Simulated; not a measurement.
Ac+, 88 electrons, occupied as [Xe] 4f14 5d10 6s1.75 6p6 7s2 6d0.25 (fractional occupations, a model configuration).

Calculated with a radial shooting solver on a logarithmic mesh with Libxc functionals: scalar-relativistic Kohn-Sham, AM05, spin-polarised, spherical densities, finite nucleus; open shells are filled with parallel spins first (spin-orbit coupling, left out, can overturn this in heavy ions); Fermi nuclear charge, rms radius 5.6697 fm.

Energy parts (hartree):
total: -25678.4892
kinetic: 29768.2358
electron-nucleus: -64621.9039
Hartree: 9607.2057
exchange-correlation: -432.0267

Orbitals (lengths in bohr, moments of r in powers of bohr; r(max) is where P^2 peaks):
orbital	occ.	eigenvalue (hartree)	r(max)	<r^2>
1s up	1	-3929.340	0.008624	0.0002876
1s down	1	-3929.339	0.008624	0.0002876
2s up	1	-725.7960	0.05083	0.004315
2s down	1	-725.7956	0.05083	0.004315
2p up	3	-610.1151	0.04304	0.003793
2p down	3	-610.1146	0.04304	0.003793
3s up	1	-181.2233	0.1436	0.02765
3s down	1	-181.2229	0.1436	0.02765
3p up	3	-148.8107	0.1455	0.02928
3p down	3	-148.8102	0.1455	0.02928
3d up	5	-119.1236	0.1187	0.02432
3d down	5	-119.1231	0.1187	0.02432
4s up	1	-45.22883	0.3205	0.1289
4s down	1	-45.22818	0.3205	0.1289
4p up	3	-34.61954	0.3410	0.1494
4p down	3	-34.61884	0.3410	0.1494
4d up	5	-23.42345	0.3447	0.1641
4d down	5	-23.42265	0.3447	0.1641
4f up	7	-11.36931	0.3017	0.1688
4f down	7	-11.36848	0.3017	0.1688
5s up	1	-9.95213	0.6738	0.5699
5s down	1	-9.95052	0.6738	0.5698
5p up	3	-6.74052	0.7484	0.7265
5p down	3	-6.73859	0.7484	0.7262
5d up	5	-3.25058	0.8571	1.048
5d down	5	-3.24724	0.8569	1.047
6s up	1	-1.78719	1.458	2.820
6s down	0.75	-1.77789	1.458	2.819
6p up	3	-1.02222	1.737	4.240
6p down	3	-1.01276	1.737	4.244
7s up	1	-0.34828	3.500	16.70
7s down	1	-0.34334	3.516	16.91
6d up	0.25	-0.31623	2.492	10.61
6d down	0	-0.30908	2.497	10.77
7p up	0	-0.20596	4.492	28.16
7p down	0	-0.20337	4.521	28.58

The highest occupied level is 6d up at -8.605 eV. The electron density at the nucleus is 5.295e+06 e/bohr^3 (large components only). Summed over all electrons, <r^2> = 88.29 bohr^2, which gives a Langevin (diamagnetic) susceptibility term of -69.9 x 10^-6 cm^3/mol. The spin density at the nucleus is 250.0 e/bohr^3 (1s 0.7, 2s 0.1, 3s 0.1, 4s 0.0, 5s -0.1, 6s 246.8, 7s 2.5). Spin moment in Bohr magnetons: 0.5. The density falls to 0.001 e/bohr^3 at r = 5.14 bohr.

Time and hardware: the run behind this took 0.34 s of wall time on one thread (processor not recorded).
